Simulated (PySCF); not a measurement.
CH3Cd (SMILES [CH3][Cd+]), charge +1, singlet, geometry from GFN2-xTB (such geometries of metal compounds can be far from the true shape) (core potentials on Cd).

Input for PySCF:
```python
from pyscf import gto, scf, dft

mol = gto.Mole()
mol.atom = '''
    Cd   -0.24990741   -0.15685804   -0.19594938
    C     1.26333355    0.79294976    0.99056455
    H     1.79956127   -0.02050473    1.49205259
    H     0.72593198    1.44551340    1.68777248
    H     1.89006125    1.34647864    0.28235779
'''
mol.basis = 'def2-svp'
mol.ecp = {'Cd': 'def2-svp'}
mol.charge = 1
mol.verbose = 4
mol.build()

mf = dft.RKS(mol)
mf.xc = 'wb97x'
mf.grids.atom_grid = (99, 590)
mf.grids.prune = None
mf.kernel()
```

Problem. Predict the number of basis functions from PySCF with WB97X/def2-SVP.

Solution. 60

Problem. What is the computed Mulliken (on the basis functions themselves) charges in atom order (WB97X/def2-SVP)?

Solution. Cd1 0.82, C2 -0.27, H3 0.15, H4 0.15, H5 0.15

Problem. Give the HOMO energy at the level WB97X/def2-SVP.

Solution. -16.31 eV

Problem. Give the nuclear repulsion energy at the level WB97X/def2-SVP.

Solution. 51.1119 Eh
